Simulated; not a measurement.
Results of a calculation; reference values are marked as such.
Ionisation ladder of actinium, from Ac XLV to Ac LXVI. Each ion is in the ground configuration listed by NIST, and IE = E(next ion) - E(this ion). Level of theory: Dirac Kohn-Sham, PBE, spin-unpolarised, spherical densities, point nucleus; open shells are shared between the two j in proportion to 2j + 1 (a radial shooting solver on a logarithmic mesh with Libxc functionals).

species        configuration  E (hartree)  IE, Delta-SCF (eV)  IE, NIST (eV)       kind  error (eV)
Ac XLV              [Kr] 4d9  -24549.0645              2386.3           2362     theory       +24.3
Ac XLVI             [Kr] 4d8  -24461.3697              2455.2           2430     theory       +25.2
Ac XLVII            [Kr] 4d7  -24371.1424              2524.7           2503     theory       +21.7
Ac XLVIII           [Kr] 4d6  -24278.3615              2594.8           2572     theory       +22.8
Ac XLIX             [Kr] 4d5  -24183.0062              2665.4           2639     theory       +26.4
Ac L                [Kr] 4d4  -24085.0559              2736.5           2762     theory       -25.5
Ac LI               [Kr] 4d3  -23984.4907              2808.2           2833     theory       -24.8
Ac LII              [Kr] 4d2  -23881.2909              2880.4           2908     theory       -27.6
Ac LIII             [Kr] 4d1  -23775.4375              2953.1           2980     theory       -26.9
Ac LIV                  [Kr]  -23666.9120              3356.7           3264     theory       +92.7
Ac LV      [Ar] 3d10 4s2 4p5  -23543.5566              3429.6           3334     theory       +95.6
Ac LVI     [Ar] 3d10 4s2 4p4  -23417.5222              3502.7           3409     theory       +93.7
Ac LVII    [Ar] 3d10 4s2 4p3  -23288.8003              3576.0           3479     theory       +97.0
Ac LVIII   [Ar] 3d10 4s2 4p2  -23157.3845              3649.4           3811     theory      -161.6
Ac LIX     [Ar] 3d10 4s2 4p1  -23023.2705              3722.9           3893     theory      -170.1
Ac LX          [Ar] 3d10 4s2  -22886.4550              4116.5           4093     theory       +23.5
Ac LXI         [Ar] 3d10 4s1  -22735.1762              4193.3           4175  semi-emp.       +18.3
Ac LXII            [Ar] 3d10  -22581.0758              6836.8           6767     theory       +69.8
Ac LXIII            [Ar] 3d9  -22329.8292              7002.7           6923     theory       +79.7
Ac LXIV             [Ar] 3d8  -22072.4842              7170.1           7088     theory       +82.1
Ac LXV              [Ar] 3d7  -21808.9870              7339.0           7265     theory       +74.0
Ac LXVI             [Ar] 3d6  -21539.2841              7509.3           7430     theory       +79.3

Reference values: NIST Atomic Spectra Database (exp. = measured, semi-emp. = semi-empirical, theory = theoretical value adopted there). The ionisation energy per charge of the ion left behind rises most, in proportion, at Ac LXII ([Ar] 3d10), from 68.742 to 110.27 eV. Spin polarisation and multiplet splitting are left out, so open shells lie too high by an amount that depends on their filling. Sharing an open shell by 2j + 1 raises it above the true ground level by a part of the spin-orbit splitting, which enters the differences from NIST.

Beside tabulated values, note that spin-unpolarised runs miss the spin-polarisation part of the exchange energy of open shells.

Time and hardware: 23 timed runs behind this took 0.09 to 0.16 s of wall time each (median 0.13 s), on one thread (processor not recorded).
